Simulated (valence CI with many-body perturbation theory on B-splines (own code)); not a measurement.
**E1 transitions of Cn81+**

Calculated by configuration interaction combined with many-body perturbation theory (CI+MBPT): three valence electrons over a frozen Dirac-Fock core [Ar] 3d10, radial functions for each j: 11 s, 11 p, 10 d, 8 f, 5 g, 2 h, with the one-electron correlation potential Σ1 (screened to all orders), the two-electron term Σ2, the three-electron term Σ3, Breit, model QED; selected single and double excitations, second order for the rest, scaled by the run's own slope (own B-spline code, finite nucleus).

The last digits are not significant, and no measured levels were compared; by estimate large intervals hold to a few tenths of a per cent, small ones and those within an open d or f shell to about a per cent. The list stops below the first excitations out of the core. The start configuration was taken from a lighter ion of the sequence.

Lines 151 to 200 of 600 in falling wavelength, among levels below 3258.8 eV, chosen from the strongest by gf and those to the six lowest levels. Wavelengths and rates use the calculated energies. Electric multipoles are in the length gauge with retardation, E1 and E2 with the static RPA response of the core. Weak lines are less certain than strong ones. Lines between different terms over intervals too small for the method are left out, as are lines whose strength nearly cancels. Where a level lies close to another of its J and parity, the split of strength between their lines is uncertain. The highest levels of a list are the least certain.

Levels are named by their leading jj configuration (3d3/2^4 stands for four electrons in 3d with j = 3/2), which in mixed levels can hold well under half, so a name can repeat and another be missing. Letters in brackets count levels of one name in rising energy.

```tsv
λ vac (Å)	Upper	Lower	A (s⁻¹)	log gf	Branch %
34.10	(4s 4p3/2 4f7/2) J=7/2 [a]	(4s 4p3/2 4d5/2) J=5/2 [a]	5.07e+11	-0.15	11.9
34.07	(4s 4p1/2 4f7/2) J=7/2 [a]	(4s 4p1/2 4d5/2) J=5/2 [a]	6.95e+11	-0.01	97.0
34.04	(4p1/2 4p3/2 4f7/2) J=7/2 [a]	(4p1/2 4p3/2 4d5/2) J=5/2 [a]	7.30e+10	-0.99	0.3
34.00	(4s 4p1/2 4f7/2) J=9/2	(4s 4p1/2 4d5/2) J=7/2	5.86e+11	0.01	88.1
33.95	(4p1/2 4p3/2 4f7/2) J=7/2 [b]	(4p1/2 4p3/2 4d5/2) J=5/2 [a]	4.37e+11	-0.22	2.4
33.95	(4p1/2 4p3/2 4f7/2) J=5/2 [a]	(4p1/2 4p3/2 4d5/2) J=3/2 [a]	5.96e+11	-0.21	2.8
33.66	(4s 4p3/2 4f7/2) J=7/2 [b]	(4s 4p3/2 4d5/2) J=7/2 [b]	8.38e+10	-0.94	0.3
33.60	(4s 4p3/2 4f7/2) J=9/2 [b]	(4s 4p3/2 4d5/2) J=7/2 [b]	6.31e+11	0.03	1.9
33.59	(4s 4p1/2 4f7/2) J=7/2 [b]	(4s 4p1/2 4d5/2) J=7/2	9.00e+10	-0.91	11.6
33.46	(4s 4p3/2 4f7/2) J=3/2	(4s 4p3/2 4d5/2) J=3/2 [a]	3.23e+11	-0.66	16.9
33.38	(4s 4p3/2 4f7/2) J=5/2 [a]	(4s 4p3/2 4d5/2) J=5/2 [a]	2.57e+11	-0.59	8.5
33.19	(4p1/2 4p3/2 4f7/2) J=11/2	(4p1/2 4p3/2 4d5/2) J=9/2	6.74e+11	0.13	4.2
33.11	(4p1/2 4p3/2 4f7/2) J=9/2 [a]	(4p1/2 4p3/2 4d5/2) J=7/2 [a]	8.20e+11	0.13	3.4
33.00	(4p1/2 4p3/2 4f7/2) J=9/2 [b]	(4p1/2 4p3/2 4d5/2) J=9/2	1.56e+11	-0.59	1.0
32.88	(4s 4p3/2 4f7/2) J=11/2	(4s 4p3/2 4d5/2) J=9/2	8.08e+11	0.20	99.4
32.79	(4p1/2 4p3/2 4f7/2) J=7/2 [a]	(4p1/2 4p3/2 4d5/2) J=7/2 [a]	1.52e+11	-0.71	0.6
32.73	(4p1/2 4p3/2 4f7/2) J=5/2 [b]	(4p1/2 4p3/2 4d5/2) J=5/2 [a]	2.11e+11	-0.69	0.9
32.64	(4p1/2 4p3/2 4f7/2) J=3/2	(4p1/2 4p3/2 4d5/2) J=3/2 [a]	2.05e+11	-0.88	1.2
32.46	(4s 4p3/2 4f7/2) J=7/2 [b]	(4s 4p3/2 4d5/2) J=7/2 [a]	5.79e+10	-1.14	0.2
32.41	(4s 4p3/2 4f7/2) J=9/2 [b]	(4s 4p3/2 4d5/2) J=7/2 [a]	2.38e+11	-0.43	0.7
32.34	(4s 4p3/2 4f7/2) J=9/2 [a]	(4s 4p3/2 4d5/2) J=9/2	2.19e+11	-0.46	10.0
31.76	(4s 4p3/2 4f7/2) J=7/2 [b]	(4s 4p3/2 4d5/2) J=5/2 [a]	6.10e+10	-1.13	0.2
27.91	(4s 4p1/2 4d5/2) J=5/2 [a]	(4s 4p1/2 4p3/2) J=3/2 [b]	2.40e+10	-1.77	1.1
27.63	(4s 4d3/2 4d5/2) J=7/2	(4s 4p3/2 4d3/2) J=5/2 [b]	1.96e+11	-0.75	0.5
27.55	(4s 4p3/2 4d5/2) J=3/2 [a]	(4s 4p3/2^2) J=3/2	8.99e+11	-0.39	14.4
27.53	(4s 4d5/2^2) J=5/2	(4s 4p3/2 4d5/2) J=3/2 [b]	8.25e+11	-0.25	15.5
27.28	(4p1/2 4d3/2 4d5/2) J=7/2	(4p1/2 4p3/2 4d3/2) J=7/2	4.70e+11	-0.38	9.3
27.24	(4s 4p3/2 4d5/2) J=3/2 [a]	(4s 4p3/2^2) J=1/2	2.73e+11	-0.92	4.4
27.18	(4s 4d5/2^2) J=9/2	(4s 4p3/2 4d5/2) J=7/2 [b]	1.29e+12	0.16	24.6
27.18	(4p1/2 4d3/2 4d5/2) J=9/2	(4p1/2 4p3/2 4d3/2) J=7/2	2.52e+11	-0.55	5.7
27.13	(4s 4d3/2 4d5/2) J=5/2 [c]	(4s 4p3/2 4d3/2) J=5/2 [b]	7.18e+11	-0.32	1.8
27.12	(4s 4d5/2^2) J=7/2	(4s 4p3/2 4d5/2) J=5/2 [b]	3.55e+12	0.50	55.3
27.11	(4s 4d5/2^2) J=3/2	(4s 4p3/2 4d5/2) J=5/2 [b]	6.21e+11	-0.56	10.9
27.11	(4s 4p3/2 4f5/2) J=7/2 [a]	(4s 4p3/2 4d3/2) J=7/2	3.97e+11	-0.46	2.3
27.11	(4p1/2 4p3/2 4f5/2) J=5/2 [a]	(4p1/2 4p3/2 4d3/2) J=5/2 [b]	2.45e+11	-0.79	0.9
27.07	(4p1/2 4p3/2 4f5/2) J=5/2 [b]	(4p1/2 4p3/2 4d3/2) J=5/2 [b]	2.90e+11	-0.72	1.1
26.90	(4s 4d3/2 4d5/2) J=3/2 [c]	(4s 4p3/2 4d3/2) J=1/2 [b]	2.47e+11	-0.97	0.7
26.83	(4p1/2 4p3/2 4d5/2) J=3/2 [a]	(4p1/2 4p3/2^2) J=5/2	1.67e+11	-1.14	0.7
26.80	(4s 4d5/2^2) J=3/2	(4s 4p3/2 4d5/2) J=3/2 [b]	1.09e+12	-0.33	19.0
26.78	(4s 4d3/2 4d5/2) J=5/2 [c]	(4s 4p3/2 4d3/2) J=3/2 [b]	2.39e+11	-0.81	0.6
26.74	(4s 4p1/2 4d5/2) J=5/2 [a]	(4s 4p1/2 4p3/2) J=5/2	6.46e+10	-1.38	2.8
26.70	(4p1/2 4p3/2 4d5/2) J=5/2 [a]	(4p1/2 4p3/2^2) J=5/2	1.14e+12	-0.13	5.3
26.69	(4p1/2 4p3/2 4d5/2) J=3/2 [a]	(4p1/2 4p3/2^2) J=3/2	1.21e+12	-0.29	5.3
26.64	(4s 4d5/2^2) J=5/2	(4s 4p3/2 4d5/2) J=7/2 [b]	2.27e+11	-0.84	4.3
26.63	(4p1/2 4d3/2 4d5/2) J=5/2 [a]	(4p1/2 4p3/2 4d3/2) J=3/2 [a]	3.92e+11	-0.60	7.0
26.58	(4p1/2 4d3/2 4d5/2) J=7/2	(4p1/2 4p3/2 4d3/2) J=5/2 [a]	4.85e+11	-0.39	9.6
26.57	(4s 4d3/2 4d5/2) J=1/2	(4s 4p3/2 4d3/2) J=1/2 [b]	1.74e+12	-0.43	4.0
26.57	(4p1/2 4p3/2 4d5/2) J=5/2 [a]	(4p1/2 4p3/2^2) J=3/2	1.27e+11	-1.10	0.6
26.56	(4s 4d3/2 4f5/2) J=5/2 [a]	(4s 4d3/2^2) J=5/2	3.68e+11	-0.63	1.1
26.55	(4s 4p1/2 4d5/2) J=3/2	(4s 4p1/2 4p3/2) J=1/2	1.70e+12	-0.14	49.8
```

**Question.** How does gf follow from A for the line at 27.53 Å?

**Answer.** gf = 1.4992 × (2J+1)_upper × A / σ², with σ = 3632987 cm⁻¹ and 2J+1 = 6: gf = 0.563.

Timing: the run behind this needed 88 s of wall time on one thread of Arm Neoverse V2. The host was shared with other jobs.
